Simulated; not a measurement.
Results of a calculation; reference values are marked as such.
Species: Pu. Configuration: [Rn] 5f6 7s2. Level of theory: scalar-relativistic Kohn-Sham, revPBE, spin-polarised, spherical densities, point nucleus; open shells are filled with parallel spins first (spin-orbit coupling, left out, can overturn this in heavy ions) (a radial shooting solver on a logarithmic mesh with Libxc functionals).

Normalised radial functions P(r) = r R(r), r in bohr:

r,6s up,6p down,7s down
0.00102,0.0728,0.0023,0.0204
0.001197,0.0800,0.0030,0.0225
0.001404,0.0876,0.0038,0.0246
0.001648,0.0955,0.0050,0.0268
0.001949,0.1038,0.0065,0.0292
0.002288,0.1116,0.0083,0.0314
0.002685,0.1190,0.0107,0.0334
0.00315,0.1256,0.0136,0.0353
0.003697,0.1308,0.0174,0.0367
0.004339,0.1340,0.0222,0.0376
0.005132,0.1343,0.0285,0.0377
0.006023,0.1309,0.0359,0.0368
0.007068,0.1227,0.0450,0.0345
0.008294,0.1088,0.0559,0.0306
0.009733,0.0882,0.0687,0.0248
0.01151,0.0586,0.0842,0.0165
0.01351,0.0228,0.1006,0.0064
0.01586,-0.0197,0.1178,-0.0055
0.01861,-0.0669,0.1345,-0.0188
0.02184,-0.1150,0.1487,-0.0323
0.02583,-0.1604,0.1580,-0.0451
0.03031,-0.1910,0.1578,-0.0536
0.03557,-0.2006,0.1448,-0.0563
0.04174,-0.1810,0.1154,-0.0508
0.04899,-0.1270,0.0675,-0.0356
0.05795,-0.0346,-0.0011,-0.0096
0.068,0.0761,-0.0773,0.0215
0.0798,0.1863,-0.1513,0.0524
0.09365,0.2645,-0.2047,0.0743
0.1099,0.2775,-0.2172,0.0778
0.129,0.2030,-0.1730,0.0567
0.1526,0.0358,-0.0634,0.0095
0.179,-0.1657,0.0806,-0.0472
0.2101,-0.3345,0.2204,-0.0942
0.2465,-0.3906,0.3017,-0.1091
0.2893,-0.2846,0.2789,-0.0780
0.3422,-0.0167,0.1296,-0.0014
0.4016,0.2936,-0.0939,0.0856
0.4713,0.5224,-0.3167,0.1470
0.5531,0.5527,-0.4462,0.1491
0.6491,0.3418,-0.4151,0.0811
0.7678,-0.0751,-0.1995,-0.0429
0.901,-0.5186,0.1217,-0.1640
1.057,-0.8616,0.4601,-0.2385
1.241,-1.0154,0.7253,-0.2350
1.456,-0.9720,0.8624,-0.1491
1.723,-0.7775,0.8574,0.0078
2.021,-0.5390,0.7411,0.1835
2.372,-0.3224,0.5675,0.3463
2.784,-0.1656,0.3876,0.4680
3.267,-0.0723,0.2364,0.5344
3.834,-0.0265,0.1284,0.5432
4.535,-0.0074,0.0587,0.4934
5.322,-0.0017,0.0237,0.4022
6.245,-0.0003,0.0080,0.2939
7.329,0.0000,0.0022,0.1940
8.6,0.0000,0.0005,0.1149
10.17,0.0000,0.0001,0.0574
11.94,0.0000,0.0000,0.0251
14.01,0.0000,0.0000,0.0091

6s up: eigenvalue -50.051 eV, 5 radial nodes at r = 0.0148, 0.0611, 0.157, 0.345, 0.747 bohr, <r> = 1.41 bohr, 90 % of the charge inside 2.01 bohr. 6p down: eigenvalue -20.698 eV, 4 radial nodes at r = 0.0578, 0.164, 0.377, 0.851 bohr, <r> = 1.80 bohr, 90 % of the charge inside 2.63 bohr. 7s down: eigenvalue -3.510 eV, 6 radial nodes at r = 0.0148, 0.0610, 0.157, 0.343, 0.727, 1.71 bohr, <r> = 4.29 bohr, 90 % of the charge inside 6.35 bohr.

Run time: the calculation behind this took 0.54 s (wall time) on one thread (processor not recorded).
